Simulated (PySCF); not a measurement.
Run record: geometry optimisation, Nb(C5H4Me)2(OH)2 (`C[c-]12->[Nb+2]3456789([OH])([OH])(<-[cH]([cH]->3[cH]->41)[cH]->52)<-[cH]1[cH]->6[cH]->7[c-]->8(C)[cH]->91`) [radical].

Computed with PBE0-D3(BJ)/def2-SVP geometry optimisation, gas phase, def2 core potentials past Kr (PySCF 2.14.0). Start geometry: GFN2-xTB. The command runs a driver script over a list of jobs; the input below is this job's line of settings and its coordinates in Å.

Command:
```bash
OMP_NUM_THREADS=1 python probes_run.py task.json out
```

Input:
```
{"job": {"xc": "PBE0", "basis": "def2-SVP", "d3": "d3bj", "grid": 1, "maxiter": 40, "shake": 0.03, "kind": "geom"}, "charge": 0, "multiplicity": 2}
Nb     0.296570    -0.068610     0.016690
C     -0.229590     1.268630     2.208820
C      0.390980     2.571590     2.523920
C     -1.360420     1.117620     1.581530
C     -1.721230    -0.297030     1.431720
C     -0.615940    -0.965650     1.978910
C      0.366640    -0.015460     2.434350
H      1.201680     2.849650     1.735840
H      1.000900     2.515290     3.541510
H     -0.288950     3.371450     2.664160
H     -2.185790     1.894760     1.386210
H     -2.646910    -0.717590     1.214010
H     -0.648610    -2.009160     2.176680
H      1.173750    -0.214530     3.043030
C     -0.047310    -1.324780    -2.217730
C      0.738080    -2.490280    -2.507650
C     -1.307290    -1.185530    -1.648300
C     -1.704520     0.162570    -1.507010
C     -0.614030     0.908980    -2.000400
C      0.347840     0.059060    -2.403730
H      1.420480    -2.703660    -1.761620
H      1.299800    -2.488180    -3.499090
H      0.101050    -3.360900    -2.652800
H     -1.971850    -2.053610    -1.452560
H     -2.620950     0.477480    -1.279090
H     -0.672550     2.034820    -2.226310
H      1.299090     0.268760    -2.924140
O      1.733230     1.421080     0.028230
H      2.624980     1.136990     0.204060
O      1.791540    -1.219550     0.024630
H      2.687930    -0.954930    -0.120390
```

**Question.** What does the run print?

**Answer.** 
```
step   0  E = -673.24071747  max force = 0.152971
step   1  E = -673.30743168  max force = 0.029497
step   2  E = -673.31400325  max force = 0.014901
step   3  E = -673.31782839  max force = 0.013320
step   4  E = -673.31881413  max force = 0.008720
step   5  E = -673.31934536  max force = 0.007900
step   6  E = -673.31959514  max force = 0.005559
step   7  E = -673.31984735  max force = 0.003185
step   8  E = -673.32001535  max force = 0.002147
step   9  E = -673.32010042  max force = 0.001239
step  10  E = -673.32014157  max force = 0.000944
step  11  E = -673.32016664  max force = 0.000896
step  12  E = -673.32018381  max force = 0.000849
step  13  E = -673.32019837  max force = 0.000716
step  14  E = -673.32021448  max force = 0.001006
step  15  E = -673.32023527  max force = 0.001183
step  16  E = -673.32025830  max force = 0.000929
step  17  E = -673.32027522  max force = 0.000747
step  18  E = -673.32028378  max force = 0.000397
optimisation converged
```

Energies in Eh; «max force» is the largest Cartesian gradient component in Eh/bohr.

**Question.** How much energy does the optimisation release, in eV?

**Answer.** E(step 0) − E(last step) = 0.079566 Eh, which is 2.165 eV.

**Question.** Give the first gradient maximum in eV/Å.

**Answer.** With 1 Eh/bohr = 51.422 eV/Å, 7.866 eV/Å.

Summary of the converged run: final energy -673.32028 Eh after 18 steps; dipole 0.77 D.

**Question.** Estimate the wall time. Hardware: Arm Neoverse V2, one thread, on a shared host. And the peak memory of the process?

**Answer.** About 63 min, with 2.4 GiB resident at the peak, the Python interpreter and its libraries included.
Labels such as C1 count atoms from 1, the log's own numbers from 0.
